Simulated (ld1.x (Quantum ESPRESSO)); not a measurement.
Results of a calculation; reference values are marked as such.
# A failed generation for U (Z = 92)

Input:

```
&input
   title='U', zed=92., rel=1, dft='PBESOL', iswitch=3,
   config='[Rn] 5f3 6d1 7s2 7p0',
   nld=4, rlderiv=3.15, eminld=-6.0, emaxld=5.0, deld=0.02
 /
 &inputp
   pseudotype=2, tm=.true., lloc=-1, rcloc=1.56,
   nlcc=.true.,
   file_pseudopw='U.UPF', file_wfcaegen='ae.wfc', file_wfcncgen='nc.wfc', file_beta='beta', file_chi='chi'
 /
4
6S  1  0   2.00   0.00  1.20  1.20  0.0
6P  2  1   6.00   0.00  2.48  2.48  0.0
6D  3  2   1.00   0.00  2.92  2.92  0.0
5F  4  3   3.00   0.00  1.40  1.40  0.0
 &test
   configts(1)='5f3 6s2 6p6 6d1 7s2 7p0'
 /
```

```bash
ld1.x < U.in > U.out
```

End of the output:

```

     [... 2 repeated lines left out ...]
       (This warning will only be printed once per wavefunction)

 %%%%%%%%%%%%%%%%%%%%%%%%%%%%%%%%%%%%%%%%%%%%%%%%%%%%%%%%%%%%%%%%%%%%%%%%%%%%%%
     Error in routine run_pseudo (1):
     Errors in PS-KS equation
 %%%%%%%%%%%%%%%%%%%%%%%%%%%%%%%%%%%%%%%%%%%%%%%%%%%%%%%%%%%%%%%%%%%%%%%%%%%%%%

     stopping ...
```

**Question.** Why did it fail, and what change makes it run?

**Answer.** The run stopped because the pseudo-atom solver did not find the valence states with the expected number of nodes, which is the usual sign of a ghost state. A run that differs only in the following succeeds: all radii but the core radius scaled by about 1.25 (s 1.50, p 3.10, d 3.65, f 1.75 bohr); local potential all-electron potential smoothed inside 1.95 bohr (lloc = -1). This is one of several that fit.

Cost: of two timed runs behind this (1 unconverged or failed), the shorter lasted 0.59 s of wall time and the longer 2.1 s, on one thread (processor not recorded). Quantum ESPRESSO was version 7.5.
